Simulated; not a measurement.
## Four-centre ligand exchange

Start structure (CH₉NOSi, singlet), relaxed at PBE0-D4/def2-TZVP:

```
13
angstrom
Si -1.1906 0.6244 0.4301
O -0.3652 -0.7680 0.0904
C -0.6290 -1.5015 -1.0820
H -2.6493 0.3304 0.2878
H -0.8627 1.7171 -0.5211
H -0.8953 0.9960 1.8287
H 1.7344 0.1066 0.6124
N 1.9393 1.0847 0.7810
H -0.0792 -2.4432 -1.0309
H -0.3043 -0.9580 -1.9775
H -1.6968 -1.7295 -1.1837
H 2.3928 1.1547 1.6831
H 2.6058 1.3863 0.0815
```

The step: CH₆OSi ([CH3][O][SiH3]) + NH₃ → SiNH₅ ([NH2][SiH3]) + CH₄O ([CH3][OH]); bonds formed: Si1–N8, O2–H7; bonds broken: Si1–O2, H7–N8. Basis: def2-TZVPP and def2-QZVPP; cores frozen in the correlated methods. Extrapolation: Hartree–Fock as exp(−7.88 √X), correlation as X^−2.97. Energies below are by CCSD(T) at an estimated basis limit (MP2 extrapolated from triple and quadruple zeta, plus CCSD(T) − MP2 in triple zeta).

What are the electronic barrier and the energy of the step, from the start structure to the end structure? (To be estimated.)

The calculation gives: Barrier 1.440 eV; step energy 0.359 eV (uphill); reverse barrier, their difference, 1.081 eV. Barrier and step energy count from the start structure, the reverse barrier from the end structure.

The saddle point: One imaginary mode of 1033i cm⁻¹.
| pair | start (Å) | saddle (Å) | end (Å) |
| --- | --- | --- | --- |
| Si1–N8 | 3.18 | 1.88 | 1.74 |
| O2–H7 | 2.33 | 1.26 | 0.97 |
| Si1–O2 | 1.65 | 2.02 | 3.63 |
| H7–N8 | 1.01 | 1.22 | 1.98 |

Zero-point energy (harmonic, PBE0-D4): ZPE is 2.816 eV at the start and 2.761 eV at the saddle, so the barrier goes from 1.440 to 1.385 eV.

No T1 diagnostic of these runs exceeds 0.011.

Labels in which every atom is bracketed show which atoms are joined, not bond orders.

For scale, one of the runs: CCSD(T)/def2-TZVPP, 261 basis functions, launched by `dft run in.yaml --threads 4 --pin off --events-out ev --progress --plain --max-ram 9574MiB`. Hardware: 4 CPU threads of an Arm Neoverse V2, shared host. Wall time 2.1 min; peak host memory 6.3 GiB.
